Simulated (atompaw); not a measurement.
Ac (Z = 89): PAW (atompaw) pseudisation with PBEsol, scalar-relativistic reference atom.

actinium (Ac), PAW, made with atompaw 4.2.0.5 (PBEsol, scalar-relativistic). Core [Xe] 4f14 5d10, reference 6s2 6p6 6d1 7s2 7p0. Waves: 6s (bound): rc 2.05 bohr; 7s (bound): rc 3.00 bohr; 6p (bound): rc 3.00 bohr; 7p (bound, empty): rc 3.00 bohr; 6d (bound): rc 3.00 bohr; 6d channel at 1.3 Ry: rc 3.00 bohr; 5f channel at -0.1 Ry: rc 3.00 bohr. Local part: ultrasoft scheme with l = 4 at 0 Ry, radius 2.00 bohr. Core correction: smooth core density matched at 1.90 bohr. Augmentation charge: sinc compensation charge, radius 2.60 bohr; PAW radius 3.00 bohr; waves and projectors: custom polynom2 7 10 vanderbiltortho.

All-electron outer shells of the reference configuration (PBEsol, scalar-relativistic, ld1.x):

| shell | level (eV) | outermost node (bohr) | outermost maximum (bohr) |
| --- | --- | --- | --- |
| 5p | -175.06 | 0.43 | 0.75 |
| 5d | -80.10 | 0.45 | 0.86 |
| 6s | -40.65 | 0.83 | 1.45 |
| 6p | -20.14 | 0.95 | 1.75 |
| 7s | -3.97 | 1.90 | 3.76 |
| 6d | -2.27 | 1.17 | 2.65 |
| 7p | -1.16 | 2.40 | 5.20 |

(1) Estimate the cutoffs (Ry, on a coarse ladder) from which the occupation-weighted sum of valence levels, in a spherical-Bessel basis at the reference potential, stays within 10 and 1 mRy of its value at 400 Ry.

(2) Does the potential have ghost states?

(3) Is the overlap operator S = 1 + Σ q|β⟩⟨β| positive definite (Bessel basis up to 400 Ry)?

(4) Which valence shell sets the plane-wave cutoff?

Results:

(1) 18 Ry and 40 Ry.

(2) Ghost state, extra bound levels that the all-electron valence spectrum of the same l lacks: s at -2.95 eV. A true bound ghost makes a file unfit for plane-wave use. The logarithmic derivative shows an extra or strongly shifted pseudo pole above the reference energy (s near -0.22 Ry, p near 1.55 Ry, f near 1.46 Ry).

(3) Yes: its lowest eigenvalue is 0.35 (s channel).

(4) 6p: its level needs 21 Ry to come within 1 mRy, against 15 Ry for 6d.

Timing: the atompaw run behind this took 33 s (wall time) on one thread (processor not recorded).
